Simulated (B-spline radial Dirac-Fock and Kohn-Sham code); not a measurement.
# X-ray lines that fill the 3d3/2 vacancy in Rn²⁺

System: radon as Rn²⁺, [Xe] 4f14 5d10 6s2 6p4, inside a Watson sphere of charge -2 and radius 2.4 Å (a model of the Madelung potential; inside it an electron's potential energy is raised by 12.0 eV).

These are calculated numbers from a radial finite-basis atomic code; the model is a relativistic independent-particle model: LDA orbitals of the hole state, radiative multipoles to third order, Auger rates from the Coulomb interaction with a continuum orbital, Dirac-Fock energies.

```csv
line,multipole,energy (eV),rate (s⁻¹),share (%)
M4-N2,E1,2059.9,6.82e+12,3.95
M4-N3,E1,2217.2,6.67e+11,0.387
M4-N6,E1,2784.7,1.63e+14,94.6
M4-O2,E1,2853.0,1.43e+12,0.829
M4-O3,E1,–,1.39e+11,0.0808
M4-P2,E1,3010.3,1.49e+11,0.0861
```

The listed lines hold 100.0 % of the radiative rate. A dash stands for an energy that rests on an unreliable hole state. The radiative width is 0.114 eV in the length form and 0.114 eV in the velocity form; the two differ because the transition energies are not eigenvalue differences of the potential that gave the orbitals.
